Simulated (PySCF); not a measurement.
**Radial density of Fm⁸⁰⁺ (fermium, charge +80)**

PW91, [Ar] 3d2, high-spin 3F determinant. All numbers are calculated (PySCF 2.14, the spin-free X2C one-electron Hamiltonian (Gaussian nucleus), in an uncontracted even-tempered set (16 s from 30 bohr⁻², ratio 2.5; 13 p from 38 bohr⁻², ratio 2.5; 7 d from 38 bohr⁻², ratio 2.5; 4 f from 130 bohr⁻², ratio 2.7; 3 g from 200 bohr⁻², ratio 2.7)).

| r (bohr) | 4πr²ρ (e/bohr) | 4πr²(ρα − ρβ) |
| --- | --- | --- |
| 0.0155 | 126.4 | 0.0776 |
| 0.0261 | 167.8 | 0.7735 |
| 0.0439 | 169.3 | 4.9562 |
| 0.0739 | 86.83 | 15.7454 |
| 0.124 | 95.75 | 15.7006 |
| 0.209 | 15.39 | 2.2370 |
| 0.352 | 0.1204 | 0.0207 |

Densities and radii are taken from the X2C orbitals without a picture-change correction, which distorts them close to the nucleus.

Spin-orbit coupling is strong in this species (close to jj coupling), so the high-spin LS determinant is a model state, not a physical level.
